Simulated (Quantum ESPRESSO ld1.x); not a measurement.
Values are calculated unless marked as measured or tabulated.
Species: Am60+. Configuration: [Ar] 3d10 4s2 4p5. Code: ld1.x of Quantum ESPRESSO 7.5. Model: scalar-relativistic Kohn-Sham, LDA (Slater exchange, VWN5 correlation), spin-polarised, spherical densities, point nucleus; open shells are filled with parallel spins first.

Unscreened Slater integrals over Kohn-Sham orbitals (hartree). They are taken over the spin-up orbitals.

integral,value
"F0(4p,4p)",3.0909
"F2(4p,4p)",1.5965
"F0(4p,4s)",3.1612
"G1(4p,4s)",2.1055
"F0(4p,3d)",3.9030
"F2(4p,3d)",1.1557
"G1(4p,3d)",0.37299
"G3(4p,3d)",0.38090
"F0(4p,3p)",3.8388
"F2(4p,3p)",1.2296
"G0(4p,3p)",0.33871
"G2(4p,3p)",0.40473
"F0(4s,4s)",3.2406
"F0(4s,3d)",4.0373
"G2(4s,3d)",0.40483
"F0(4s,3p)",3.9680
"G1(4s,3p)",0.41670
"F0(3d,3d)",6.9787
"F2(3d,3d)",3.5814
"F4(3d,3d)",2.3104
"F0(3d,3p)",6.5379
"F2(3d,3p)",3.1420
"G1(3d,3p)",3.4171
"G3(3d,3p)",2.2670
"F0(3p,3p)",6.2886
"F2(3p,3p)",3.1309

Derived for the open shells (J is the average intra-shell exchange parameter used in DFT+U). 4p: J = F2/5 = 0.3193 hartree.

Time and hardware: the run behind this took 0.75 s (wall time) on one thread (processor not recorded).
